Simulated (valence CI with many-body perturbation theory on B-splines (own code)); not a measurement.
## Forbidden lines of Bh57+

Level of theory: relativistic CI+MBPT: four valence electrons over a frozen Dirac-Fock core [Kr] 4d10, radial functions for each j: 8 s, 8 p, 9 d, 9 f, 6 g, 3 h, 2 i, with the one-electron correlation potential Σ1 (screened to all orders), the two-electron term Σ2, the three-electron term Σ3, Breit, model QED; selected single and double excitations, second order for the rest (own B-spline code, finite nucleus).

The last digits are not significant, and no measured levels were compared; by estimate large intervals hold to a few tenths of a per cent, small ones and those within an open d or f shell to about a per cent. Core correlation moves these levels by up to 15000 cm⁻¹, and in measured spectra 5 to 20 % of such shifts remained as error; rates that hang on mixing are uncertain with them. Only levels of the ground parity were solved; by the run's estimate the other parity begins above the list, which can be wrong where configurations are misplaced. The start configuration was taken from a lighter ion of the sequence.

Lines 1 to 50 of 120 in falling wavelength, among levels below 824720 cm⁻¹, chosen from the decays that carry over 1 % of a level's rate. Wavelengths and rates use the calculated energies. Electric multipoles are in the length gauge, E1 and E2 with the static RPA response of the core. Weak lines are less certain than strong ones. Lines between different terms over intervals too small for the method are left out, as are lines whose strength nearly cancels. Branching is blank where the lifetime is uncertain.

Levels are named by their leading jj configuration (3d3/2^4 stands for four electrons in 3d with j = 3/2), which in mixed levels can hold well under half, so a name can repeat and another be missing. Letters in brackets count levels of one name in rising energy.

| λ vac (nm) | Upper | Lower | Type | A (s⁻¹) | Branch % |
| --- | --- | --- | --- | --- | --- |
| 2114 | (4f5/2^3 4f7/2) J=8 | (4f5/2^3 4f7/2) J=7 | M1 | 7.57e-01 | 100.0 |
| 1413 | (4f5/2^3 4f7/2) J=7 | (4f5/2^3 4f7/2) J=6 [a] | M1 | 4.52e+00 | 100.0 |
| 304.7 | (4f5/2^3 4f7/2) J=3 [c] | (4f5/2^3 4f7/2) J=4 [c] | M1 | 3.69e+02 | 2.4 |
| 196.3 | (4f5/2^3 4f7/2) J=6 [a] | (4f5/2^3 4f7/2) J=5 [a] | M1 | 2.29e+03 | 99.1 |
| 181.1 | (4f5/2^4) J=2 | (4f5/2^4) J=4 | E2 | 4.04e-02 | 100.0 |
| 176.7 | (4f5/2^3 4f7/2) J=5 [b] | (4f5/2^3 4f7/2) J=6 [a] | M1 | 4.44e+02 | 1.3 |
| 164.1 | (4f5/2^3 4f7/2) J=2 [c] | (4f5/2^3 4f7/2) J=1 [b] | M1 | 3.08e+03 | 7.5 |
| 145.4 | (4f5/2^3 4f7/2) J=4 [b] | (4f5/2^3 4f7/2) J=3 [b] | M1 | 2.14e+03 | 9.4 |
| 131.0 | (4f5/2^3 4f7/2) J=5 [b] | (4f5/2^3 4f7/2) J=4 [a] | M1 | 2.24e+03 | 6.5 |
| 124.3 | (4f5/2^3 4f7/2) J=4 [b] | (4f5/2^3 4f7/2) J=3 [a] | M1 | 3.02e+02 | 1.3 |
| 117.4 | (4f5/2^3 4f7/2) J=5 [c] | (4f5/2^3 4f7/2) J=4 [b] | M1 | 2.74e+03 | 9.5 |
| 116.0 | (4f5/2^3 4f7/2) J=3 [c] | (4f5/2^3 4f7/2) J=4 [b] | M1 | 8.70e+02 | 5.7 |
| 115.0 | (4f5/2^3 4f7/2) J=4 [c] | (4f5/2^3 4f7/2) J=5 [b] | M1 | 1.96e+03 | 5.5 |
| 113.1 | (4f5/2^3 4f7/2) J=6 [b] | (4f5/2^3 4f7/2) J=5 [b] | M1 | 8.80e+02 | 21.8 |
| 103.6 | (4f5/2^2 4f7/2^2) J=6 [b] | (4f5/2^2 4f7/2^2) J=6 [a] | M1 | 2.55e+03 | 1.0 |
| 93.01 | (4f5/2^3 4f7/2) J=5 [b] | (4f5/2^3 4f7/2) J=5 [a] | M1 | 1.90e+03 | 5.6 |
| 90.99 | (4f5/2^3 4f7/2) J=4 [b] | (4f5/2^3 4f7/2) J=4 [a] | M1 | 2.92e+02 | 1.3 |
| 84.23 | (4f5/2^3 4f7/2) J=5 [c] | (4f5/2^3 4f7/2) J=5 [b] | M1 | 1.35e+03 | 4.7 |
| 81.87 | (4f5/2^3 4f7/2) J=4 [c] | (4f5/2^3 4f7/2) J=3 [b] | M1 | 1.71e+04 | 47.9 |
| 81.49 | (4f5/2^4) J=0 | (4f5/2^4) J=2 | E2 | 9.53e+00 | 100.0 |
| 72.51 | (4f5/2^3 4f7/2) J=6 [b] | (4f5/2^3 4f7/2) J=7 | M1 | 1.80e+03 | 44.7 |
| 71.00 | (4f5/2^3 4f7/2) J=3 [c] | (4f5/2^3 4f7/2) J=2 [b] | M1 | 1.49e+03 | 9.7 |
| 70.89 | (4f5/2^3 4f7/2) J=4 [b] | (4f5/2^3 4f7/2) J=5 [a] | M1 | 8.22e+02 | 3.6 |
| 70.44 | (4f5/2^3 4f7/2) J=2 [c] | (4f5/2^3 4f7/2) J=2 [b] | M1 | 3.77e+03 | 9.2 |
| 68.97 | (4f5/2^3 4f7/2) J=6 [b] | (4f5/2^3 4f7/2) J=6 [a] | M1 | 6.25e+02 | 15.5 |
| 67.23 | (4f5/2^2 4f7/2^2) J=3 [b] | (4f5/2^3 4f7/2) J=3 [c] | M1 | 7.14e+03 | 2.5 |
| 64.53 | (4f5/2^3 4f7/2) J=3 [c] | (4f5/2^3 4f7/2) J=3 [b] | M1 | 4.11e+03 | 26.7 |
| 61.49 | (4f5/2^3 4f7/2) J=3 [c] | (4f5/2^3 4f7/2) J=2 [a] | M1 | 4.65e+03 | 30.3 |
| 61.24 | (4f5/2^3 4f7/2) J=4 [c] | (4f5/2^3 4f7/2) J=4 [a] | M1 | 5.71e+03 | 16.0 |
| 61.07 | (4f5/2^3 4f7/2) J=2 [c] | (4f5/2^3 4f7/2) J=2 [a] | M1 | 2.23e+03 | 5.4 |
| 60.01 | (4f5/2^3 4f7/2) J=3 [c] | (4f5/2^3 4f7/2) J=3 [a] | M1 | 6.39e+02 | 4.2 |
| 59.61 | (4f5/2^3 4f7/2) J=2 [c] | (4f5/2^3 4f7/2) J=3 [a] | M1 | 1.85e+03 | 4.5 |
| 59.18 | (4f5/2^2 4f7/2^2) J=5 [b] | (4f5/2^3 4f7/2) J=6 [b] | M1 | 5.51e+03 |  |
| 57.04 | (4f5/2^3 4f7/2) J=5 [c] | (4f5/2^3 4f7/2) J=6 [a] | M1 | 1.20e+03 | 4.2 |
| 56.71 | (4f5/2^2 4f7/2^2) J=4 [c] | (4f5/2^3 4f7/2) J=4 [c] | M1 | 2.78e+04 | 4.4 |
| 55.08 | (4f5/2^2 4f7/2^2) J=3 [b] | (4f5/2^3 4f7/2) J=4 [c] | M1 | 1.27e+04 | 4.4 |
| 51.43 | (4f5/2^3 4f7/2) J=4 [c] | (4f5/2^3 4f7/2) J=5 [a] | M1 | 3.99e+02 | 1.1 |
| 51.27 | (4f5/2^3 4f7/2) J=5 [c] | (4f5/2^3 4f7/2) J=4 [a] | M1 | 3.14e+03 | 10.9 |
| 51.21 | (4f5/2^2 4f7/2^2) J=0 [a] | (4f5/2^3 4f7/2) J=1 [b] | M1 | 2.50e+04 | 15.1 |
| 51.04 | (4f5/2^3 4f7/2) J=6 [b] | (4f5/2^3 4f7/2) J=5 [a] | M1 | 7.16e+02 | 17.8 |
| 50.99 | (4f5/2^3 4f7/2) J=3 [c] | (4f5/2^3 4f7/2) J=4 [a] | M1 | 6.06e+02 | 3.9 |
| 47.37 | (4f5/2^2 4f7/2^2) J=5 [a] | (4f5/2^3 4f7/2) J=5 [b] | M1 | 7.60e+04 | 11.9 |
| 46.85 | (4f5/2^2 4f7/2^2) J=4 [b] | (4f5/2^3 4f7/2) J=4 [b] | M1 | 2.96e+04 | 7.2 |
| 45.98 | (4f5/2^2 4f7/2^2) J=6 [a] | (4f5/2^3 4f7/2) J=6 [a] | M1 | 7.19e+04 | 8.5 |
| 44.20 | (4f5/2^3 4f7/2) J=5 [c] | (4f5/2^3 4f7/2) J=5 [a] | M1 | 2.81e+03 | 9.7 |
| 43.86 | (4f5/2^3 4f7/2) J=1 [b] | (4f5/2^4) J=0 | M1 | 2.92e+05 | 92.7 |
| 43.71 | (4f5/2^3 4f7/2) J=1 [a] | (4f5/2^4) J=2 | M1 | 2.23e+05 | 100.0 |
| 43.53 | (4f5/2^2 4f7/2^2) J=4 [c] | (4f5/2^3 4f7/2) J=4 [b] | M1 | 1.32e+04 | 2.1 |
| 42.56 | (4f5/2^2 4f7/2^2) J=3 [b] | (4f5/2^3 4f7/2) J=4 [b] | M1 | 5.54e+04 | 19.1 |
| 41.93 | (4f5/2^3 4f7/2) J=5 [a] | (4f5/2^4) J=4 | M1 | 4.63e+05 | 100.0 |

The calculation behind this took 3.3 min on one thread of Intel Xeon 6975P-C (Granite Rapids). The host was shared with other jobs, which can slow a run.
